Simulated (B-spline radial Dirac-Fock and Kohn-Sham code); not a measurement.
# Subshell photoionisation cross sections of Cf⁵⁺ against photon energy

System: californium as Cf⁵⁺, configuration 1s2 2s2 2p6 3s2 3p6 3d10 4s2 4p6 4d10 4f14 5s2 5p6 5d10 5f7 6s2 6p6.

The computed values come from a radial B-spline solver: Dirac-Hartree-Slater photoionisation with all multipoles and Dirac-Fock thresholds. Values are in kb; a dash marks an energy below the computed threshold. Values for outer subshells far above threshold carry numerical ripple of a few per cent.

```
hν (eV)     2s  2p3/2      3s   3p3/2    4d3/2
 1253.6      –      –       –       –      193
 1486.9      –      –       –       –      169
   2770      –      –       –       –     68.8
   4000      –      –       –       –     33.0
 5414.7      –      –       –    55.8     16.4
  38100   1.89   3.17   0.482   0.652   0.0480
  46400   1.29   1.77   0.320   0.377   0.0242
  59000  0.792  0.855   0.191   0.191   0.0104
  60700  0.746  0.784   0.179   0.176  0.00938
 104000  0.228  0.148  0.0531  0.0358  0.00135
```

At 104000 eV the multipoles beyond E1 give 7.0 % of 2s, 33.8 % of 2p3/2, 8.7 % of 3s, 32.3 % of 3p3/2, 51.6 % of 4d3/2.
